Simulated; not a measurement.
Starting geometry of a relaxation: C2H9NSi (intended: SMILES CCN[SiH3]), force-field geometry of the drawing.

```xyz
13

C     -1.9733     0.0088     0.2371
C     -0.5442    -0.4238    -0.0688
N      0.3678     0.7104     0.0918
Si     2.0359     0.2133    -0.3592
H     -2.2761     0.8331    -0.4432
H     -2.6631    -0.8490     0.0905
H     -2.0527     0.3552     1.2894
H     -0.2632    -1.2535     0.6194
H     -0.5129    -0.7961    -1.1173
H      0.4011     0.9613     1.1069
H      2.9533     1.3443    -0.1565
H      2.0659    -0.1894    -1.7734
H      2.4614    -0.9148     0.4832
```
Charge 0, spin multiplicity 1.

The numbers are results of PBE0/def2-TZVP, restricted, not measurements.

After 15 energy evaluations the energy has fallen by 5.51 kcal/mol and the intended bonds are there. The end point (C1): minimum.

Final geometry:
Bond lengths (Å): C1–C2 1.517, C1–H5 1.092, C1–H6 1.093, C1–H7 1.094, C2–N3 1.450, C2–H8 1.100, C2–H9 1.096, N3–Si4 1.716, N3–H10 1.009, Si4–H11 1.486, Si4–H12 1.488, Si4–H13 1.496; angles (°): C2–C1–H5 110.7, C2–C1–H6 111.0, C2–C1–H7 110.8, H5–C1–H6 108.7, H5–C1–H7 108.0, H6–C1–H7 107.6, C1–C2–N3 112.0, C1–C2–H8 109.4, C1–C2–H9 109.3, N3–C2–H8 112.0, N3–C2–H9 107.8, H8–C2–H9 106.1, C2–N3–Si4 123.8, C2–N3–H10 113.2, Si4–N3–H10 117.8, N3–Si4–H11 107.4, N3–Si4–H12 108.7, N3–Si4–H13 115.4, H11–Si4–H12 110.8, H11–Si4–H13 107.9, H12–Si4–H13 106.6.

Bonds are judged by distance (1.2 times the sum of covalent radii, 1.32 for bridging hydrogen, 1.5 where pieces are held stiffly; atoms across a flat four-ring of two O, N, S or halogen bridges, and doubly bridged s-block atoms, are not joined).
